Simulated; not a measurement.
C12H15F9N2O3S⁻, that is 1-butyl-3-methylimidazolium nonaflate with one electron more. The state is a doublet with charge -1. Geometry PBE-D4/def2-SVP, that of the neutral singlet; atoms count from 1.

```tsv
atom	x (Å)	y (Å)	z (Å)
C1	0.8601	-2.3669	-5.1124
C2	1.3723	-1.3623	-4.0796
C3	0.9468	-1.6998	-2.6474
C4	1.4686	-0.7401	-1.5796
N5	0.9658	0.6334	-1.7449
C6	1.6797	1.7303	-2.1792
C7	0.8756	2.8326	-2.0036
N8	-0.3164	2.3828	-1.4685
C9	-1.4017	3.2064	-0.9377
C10	-0.2352	1.0494	-1.3050
H11	1.2347	-3.3900	-4.9001
H12	1.1824	-2.0989	-6.1385
H13	-0.2489	-2.4159	-5.1119
H14	2.4837	-1.3100	-4.1249
H15	1.0118	-0.3427	-4.3432
H16	-0.1625	-1.7538	-2.5794
H17	1.3086	-2.7145	-2.3741
H18	1.1608	-1.0456	-0.5560
H19	2.5736	-0.6700	-1.6052
H20	2.7012	1.6428	-2.5587
H21	1.0580	3.8919	-2.2041
H22	-2.3595	2.9289	-1.4185
H23	-1.1781	4.2669	-1.1502
H24	-1.4523	3.0148	0.1576
H25	-0.9668	0.4156	-0.7908
O26	-1.0228	1.6316	1.6564
S27	0.1602	0.7097	1.6369
O28	-0.1458	-0.6621	1.0886
O29	1.4272	1.3095	1.1206
C30	0.5308	0.3877	3.4616
F31	1.4276	-0.6225	3.5465
F32	1.0936	1.5097	3.9740
C33	-0.6891	0.0526	4.3766
F34	-1.4679	1.1492	4.4953
F35	-0.1760	-0.2447	5.6107
C36	-1.5871	-1.1495	3.9459
F37	-2.3907	-0.7661	2.9298
F38	-0.8144	-2.1896	3.5531
C39	-2.5131	-1.6766	5.0926
F40	-3.4254	-2.5116	4.5621
F41	-1.8085	-2.3501	6.0133
F42	-3.1608	-0.6627	5.6921
```

Single mean-field runs in def2-TZVP are fitted with def2-universal-jkfit. The highest occupied level of the charge -1 doublet lies above zero (up to 1.86 eV). By energy differences it is unbound by 0.25 eV (vertical, to the charge 0 singlet, at PBE0-D4/def2-TZVP) and held by the finite basis.

Question: Estimate the Mulliken populations of the heavy atoms from the PBE0/def2-TZVP orbitals of the program.

Answer: 
```
atom  charge (e)  spin (α − β)
  C1       -0.35          0.00
  C2       -0.20          0.00
  C3       -0.17          0.00
  C4       -0.15         -0.03
  N5        0.05          0.14
  C6       -0.15          0.00
  C7       -0.16          0.01
  N8        0.05          0.12
  C9       -0.29         -0.04
 C10       -0.35          0.68
 O26       -0.53          0.00
 S27        0.84          0.01
 O28       -0.54          0.00
 O29       -0.50          0.00
 C30        0.27          0.00
 F31       -0.16          0.00
 F32       -0.16          0.00
 C33        0.25          0.00
 F34       -0.14          0.00
 F35       -0.18          0.00
 C36        0.27          0.00
 F37       -0.13          0.00
 F38       -0.15          0.00
 C39        0.41          0.00
 F40       -0.15          0.00
 F41       -0.15          0.00
 F42       -0.15          0.00
```
Mulliken values and Mayer orders depend strongly on the basis.

Question: Where does the spin sit?

Answer: Summed by element: C 0.63, N 0.26, H 0.09, O 0.00, S 0.01, F 0.00, of 1 unpaired in all. Largest on single atoms: C10 0.68, N5 0.14, N8 0.12.

Question: And the Mayer bond orders between bonded heavy atoms (over 0.3)?

Answer: C1–C2 0.99 (1.53 Å); C2–C3 1.02 (1.53 Å); C3–C4 1.01 (1.53 Å); C4–N5 0.93 (1.47 Å); N5–C6 1.12 (1.38 Å); N5–C10 1.11 (1.34 Å); C6–C7 1.73 (1.38 Å); C7–N8 1.12 (1.38 Å); N8–C9 0.96 (1.46 Å); N8–C10 1.09 (1.35 Å); O26–S27 1.64 (1.50 Å); S27–O28 1.59 (1.51 Å); S27–O29 1.73 (1.49 Å); S27–C30 0.80 (1.89 Å); C30–F31 1.10 (1.35 Å); C30–F32 1.10 (1.36 Å); C30–C33 0.95 (1.56 Å); C33–F34 1.13 (1.35 Å); C33–F35 1.06 (1.37 Å); C33–C36 0.94 (1.56 Å); C36–F37 1.13 (1.35 Å); C36–F38 1.10 (1.35 Å); C36–C39 0.95 (1.57 Å); C39–F40 1.16 (1.35 Å); C39–F41 1.17 (1.34 Å); C39–F42 1.16 (1.34 Å).
